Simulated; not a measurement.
Values are calculated unless marked as measured or tabulated.
Bi+, 82 electrons, occupied as [Hg] 6p2.

Code: a radial shooting solver on a logarithmic mesh with Libxc functionals. Model: scalar-relativistic Kohn-Sham, LDA (Slater exchange, Perdew-Wang correlation), spin-polarised, spherical densities, finite nucleus; open shells are filled with parallel spins first (spin-orbit coupling, left out, can overturn this in heavy ions); Fermi nuclear charge, rms radius 5.5211 fm.

Energy parts (eV):
total: -585386.51
kinetic: 663280.81
electron-nucleus: -1462384.29
Hartree: 224135.36
exchange-correlation: -10418.40

Orbitals (lengths in bohr, moments of r in powers of bohr):
orbital  occ.  eigenvalue (eV)      <r>
1s up       1        -90554.86  0.01581
1s down     1        -90554.83  0.01581
2s up       1        -16279.94  0.06653
2s down     1        -16279.92  0.06653
2p up       3        -13939.58  0.06056
2p down     3        -13939.56  0.06056
3s up       1        -3935.727   0.1718
3s down     1        -3935.708   0.1718
3p up       3        -3266.742   0.1738
3p down     3        -3266.722   0.1738
3d up       5        -2591.912   0.1575
3d down     5        -2591.894   0.1575
4s up       1        -908.7768   0.3774
4s down     1        -908.7477   0.3774
4p up       3        -689.4044   0.4029
4p down     3        -689.3726   0.4029
4d up       5        -438.0697   0.4227
4d down     5        -438.0346   0.4227
5s up       1        -166.0473   0.8303
5s down     1        -165.9674   0.8302
4f up       7        -161.1138   0.4411
4f down     7        -161.0747   0.4410
5p up       3        -104.1342   0.9477
5p down     3        -104.0395   0.9471
5d up       5         -35.3997    1.236
5d down     5         -35.1396    1.229
6s up       1         -22.8459    2.125
6s down     1         -21.8079    2.109
6p up       2         -12.1895    2.772
6p down     0         -10.9904    2.799

The highest occupied level is 6p up at -12.189 eV. The density falls to 0.001 e/bohr^3 at r = 4.32 bohr. The spin density at the nucleus is -11.40 e/bohr^3 (1s -0.55, 2s 0.17, 3s 0.12, 4s -0.05, 5s -0.03, 6s -11.05). The electron density at the nucleus is 3.2e+06 e/bohr^3 (large components only). For comparison, the ionisation energy in NIST's Atomic Spectra Database is 16.703 eV (measured). In exact Kohn-Sham theory the highest level is minus the ionisation energy, but local and semilocal functionals leave it too shallow, through self-interaction and a potential that decays too fast; potentials with the right tail come closer. Spin moment in Bohr magnetons: 2. Summed over all electrons, <r^2> = 60.04 bohr^2, which gives a Langevin (diamagnetic) susceptibility term of -47.6 x 10^-6 cm^3/mol.

Time and hardware: the run behind this took 0.31 s of wall time on one thread (processor not recorded).
